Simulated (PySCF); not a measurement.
Intended: CH₂O, charge -1, doublet, at a GFN2-xTB geometry (a state made from the parent by changing its charge; the spin is typed, not shown lowest) (in this run its highest filled SCF level lies above zero, so its values depend strongly on the basis, on diffuse functions most of all), BLYP/6-31G** (PySCF).

The PySCF input:
```python
from pyscf import gto, scf, dft

mol = gto.M(
    atom='''
C 
O  1 1.310497
H  1 1.124012 2 118.495682
H  1 1.124012 3 110.302055 2 141.228327
''',
    basis='6-31g**',
    charge=-1,
    spin=1,
    verbose=4,
)

mf = dft.UKS(mol)
mf0 = mf
mf = mf0.density_fit(auxbasis='def2-universal-jkfit')
mf0.xc = 'blyp'
mf.kernel()
```

The log (banner, timings and long lists left out):

```
PySCF version 2.14.0

[INPUT] verbose = 4
[INPUT] num. atoms = 4
[INPUT] num. electrons = 17
[INPUT] charge = -1
[INPUT] spin (= nelec alpha-beta = 2S) = 1
[INPUT] symmetry False subgroup None
[INPUT] Mole.unit = angstrom
[INPUT] Symbol           X                Y                Z      unit          X                Y                Z       unit  Magmom
[INPUT]  1 C      0.000000000000   0.000000000000   0.000000000000 AA    0.000000000000   0.000000000000   0.000000000000 Bohr   0.0
[INPUT]  2 O      1.310497000000   0.000000000000   0.000000000000 AA    2.476480417064   0.000000000000   0.000000000000 Bohr   0.0
[INPUT]  3 H     -0.536257726955   0.000000000000   0.987841397404 AA   -1.013380236127   0.000000000000   1.866749695601 Bohr   0.0
[INPUT]  4 H     -0.536257719647  -0.660149719275  -0.734869364176 AA   -1.013380222316  -1.247502170637  -1.388701835627 Bohr   0.0

nuclear repulsion = 29.3613906473706
number of shells = 18
number of NR pGTOs = 68
number of NR cGTOs = 38
basis = 6-31g**
ecp = {}

******** <class 'pyscf.df.df_jk.DFUKS'> ********
method = DFUKS
initial guess = minao
damping factor = 0
level_shift factor = 0
DIIS = <class 'pyscf.scf.diis.CDIIS'>
diis_start_cycle = 1
diis_space = 8
diis_damp = 0
SCF conv_tol = 1e-09
SCF conv_tol_grad = None
SCF max_cycles = 50
direct_scf = False
number electrons alpha = 9  beta = 8
XC library pyscf.dft.libxc version 7.1.2
    S. Lehtola, C. Steigemann, M. J. T. Oliveira, and M. A. L. Marques,  SoftwareX 7, 1–5 (2018)
XC functionals = LDA,VWN
    P. A. M. Dirac,  Math. Proc. Cambridge Philos. Soc. 26, 376 (1930)
    F. Bloch,  Z. Phys. 57, 545 (1929)
    S. H. Vosko, L. Wilk, and M. Nusair,  Can. J. Phys. 58, 1200 (1980)
radial grids:
    Treutler-Ahlrichs [JCP 102, 346 (1995); DOI:10.1063/1.469408] (M4) radial grids

becke partition: Becke, JCP 88, 2547 (1988); DOI:10.1063/1.454033
pruning grids: <function nwchem_prune>
grids dens level: 3
symmetrized grids: False
atomic radii adjust function: <function treutler_atomic_radii_adjust>
small_rho_cutoff = 0
Set gradient conv threshold to 3.16228e-05
tot grids = 47816
init E= -113.526158046218

cycle= 1 E= -113.32029107943  delta_E= 0.206  |g|= 0.66  |ddm|= 1.37
cycle= 2 E= -111.191459127544  delta_E= 2.13  |g|= 2.02  |ddm|= 9.54
cycle= 3 E= -113.481270091133  delta_E= -2.29  |g|= 0.251  |ddm|= 9.18
cycle= 4 E= -113.500258318196  delta_E= -0.019  |g|= 0.189  |ddm|= 0.382
cycle= 5 E= -113.517244425887  delta_E= -0.017  |g|= 0.0278  |ddm|= 0.237
cycle= 6 E= -113.517686343373  delta_E= -0.000442  |g|= 0.00684  |ddm|= 0.0556
cycle= 7 E= -113.517706535134  delta_E= -2.02e-05  |g|= 0.000535  |ddm|= 0.0102
cycle= 8 E= -113.517706678863  delta_E= -1.44e-07  |g|= 0.000114  |ddm|= 0.000727
cycle= 9 E= -113.517706686081  delta_E= -7.22e-09  |g|= 3.13e-05  |ddm|= 0.000298
cycle= 10 E= -113.517706686542  delta_E= -4.61e-10  |g|= 8.03e-06  |ddm|= 6.7e-05
Extra cycle  E= -113.517706686552  delta_E= -9.92e-12  |g|= 7.89e-06  |ddm|= 2.95e-05
converged SCF energy = -113.517706686552  <S^2> = 0.75120895  2S+1 = 2.0012086
```

Find the mistake and give the fix.

xc was set on the first object after density_fit() had made a second one. The run ends without an error, but with the wrong result: -113.51771 Eh against -114.40097 Eh for the correct input (554.3 kcal/mol). Signs: functional in use LDA,VWN in place of blyp. Mend: set xc ahead of density_fit(), or leave density_fit() out and set xc on the object that is run, as below; the energy quoted for the correct input is from this run without density fitting.
```diff
 mf = dft.UKS(mol)
-mf0 = mf
-mf = mf0.density_fit(auxbasis='def2-universal-jkfit')
-mf0.xc = 'blyp'
+mf.xc = 'blyp'
 mf.kernel()
```
